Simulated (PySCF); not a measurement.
These compounds are isomers of formula C$_{6}$H$_{4}$O.

A. SMILES C#Cc1ccoc1
B. SMILES C#Cc1ccco1
C. SMILES C#CC#CC(C)=O
D. SMILES C#CCC(=O)C#C

Spectrum 1. ¹³C{¹H} NMR (computed): δ 187.4 (C), 85.9 (CH), 83.6 (C), 73.0 (C), 72.6 (C), 36.8 (CH3).

Spectrum 2. ¹³C{¹H} NMR (computed): δ 148.6 (CH), 141.9 (C), 126.9 (CH), 117.9 (CH), 92.2 (CH), 78.9 (C).

Spectrum 3. ¹³C{¹H} NMR (computed): δ 184.9 (C), 91.0 (CH), 83.2 (C), 82.3 (CH), 81.2 (C), 39.5 (CH2).

Spectrum 4. ¹³C{¹H} NMR (computed): δ 154.0 (CH), 147.4 (CH), 122.2 (CH), 114.0 (C), 89.8 (CH), 79.8 (C).

[PySCF 2.14: B3LYP/pcJ-1 coupling constants (spin–dipole term left out of most H,H and C,H couplings); GIAO PBE0/pcSseg-1 shieldings; GFN2-xTB geometry; non-relativistic; in vacuum; equivalent nuclei averaged; one computed conformer]

Scale: ¹³C vs TMS (reference shieldings calculated alike). Shifts are as computed. Against solution values, carbons near 30 ppm lie about +3 ppm off and those near 130 ppm about +5 ppm. Of 1211 compounds with measured shifts, 218 miss one by over three times the rms of a fit or turn the order of signals round; such compounds aren't used in these exercises.

Which spectrum belongs to which compound?

## Answers

1–C, 2–B, 3–D, 4–A.

- Spectrum 1 (C): 6 ¹³C signals; δC 85.9 is a terminal alkyne carbon; δC 83.6 is an alkyne carbon.
- Spectrum 2 (B): 6 ¹³C signals; δC 126.9 is an aromatic CH; δC 92.2 is a terminal alkyne carbon.
- Spectrum 3 (D): 6 ¹³C signals; δC 91.0 is a terminal alkyne carbon; δC 83.2 is an alkyne carbon.
- Spectrum 4 (A): 6 ¹³C signals; δC 89.8 is a terminal alkyne carbon; δC 79.8 is an alkyne carbon.

Wall time of the runs with 11 atoms in the input: PBE0/pcSseg-1 NMR shielding (4 runs), 11 to 18 s each; B3LYP/pcJ-1 indirect spin-spin coupling (4 runs), 23 to 38 s each. They ran on one thread of Arm Neoverse N1 or Arm Neoverse V2 (where recorded). The times give a sense of scale, and aren't a controlled comparison. Some hosts were shared, so the times are rough.
